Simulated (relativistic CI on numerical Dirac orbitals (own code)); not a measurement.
**Rf17+: q coefficients and field-shift factors**

Calculated at this level of theory: Dirac-Coulomb-Breit CI, orbitals from a KLI potential per configuration, derivatives by finite differences, unscaled Slater integrals, QED left out (own radial code, finite nucleus).

CI space (outside the closed core [Xe] 4f14 5d10 6s2): 5f⁷. The list is cut by size and lacks configurations that can hold low levels.

With x = (α/α₀)² − 1 an excitation energy changes as ω = ω₀ + qx; K = 2q/ω₀ is the relative enhancement. Terms are leading LS components, so labels can repeat. The field-shift factor is F = δν/δ⟨r²⟩ for the transition from the lowest level.

Lowest level 5f⁷ ⁸S°7/2.

```tsv
Level	ω₀ (cm⁻¹)	q (cm⁻¹)	F (GHz/fm²)
5f⁷ ⁸S°7/2	28392.0	-18350	-7.13
5f⁷ ⁶P°5/2	41730.8	-2884	3.15
5f⁷ ⁶I°7/2	44681.1	2965	6.81
5f⁷ ⁶I°9/2	45083.3	-6470	1.54
5f⁷ ⁶P°3/2	49142.0	5020	8.46
5f⁷ ⁶I°17/2	50038.2	-2031	4.71
5f⁷ ⁶I°11/2	52540.2	1364	6.85
5f⁷ ⁶I°13/2	55184.8	3138	8.17
5f⁷ ⁶D°9/2	56725.3	5658	9.72
5f⁷ ⁶I°15/2	57122.9	8370	11.4
5f⁷ ⁴D°7/2	60522.1	2136	8.13
5f⁷ ⁴G°5/2	64386.1	1545	8.27
5f⁷ ⁶G°11/2	67835.5	1639	8.73
5f⁷ ⁶I°7/2	68176.2	15100	16.4
5f⁷ ⁴F°9/2	69239.8	2176	9.18
5f⁷ ⁶P°5/2	70266.9	15090	16.6
5f⁷ ⁶D°1/2	71113.7	21860	20.5
5f⁷ ⁴N°17/2	71353.1	7945	12.8
5f⁷ ⁴D°3/2	71957.6	5544	11.4
5f⁷ ⁶D°3/2	72657.9	20040	19.7
5f⁷ ⁶H°13/2	74297.1	-52.75	8.54
5f⁷ ⁴G°11/2	74599.3	3621	10.6
5f⁷ ⁶G°13/2	76637.2	8079	13.4
```

At this charge energies of transitions that change n are usually good to better than 1 %, and those within a shell (Δn = 0) to a few per cent. Terms inside the open d or f shell come out 10 to 20 % too wide with unscaled integrals.

(1) Which transition from the lowest level has the largest |K|?

Answers

(1) 5f⁷ ⁸S°7/2 at 28392.0 cm⁻¹, K = -1.29.
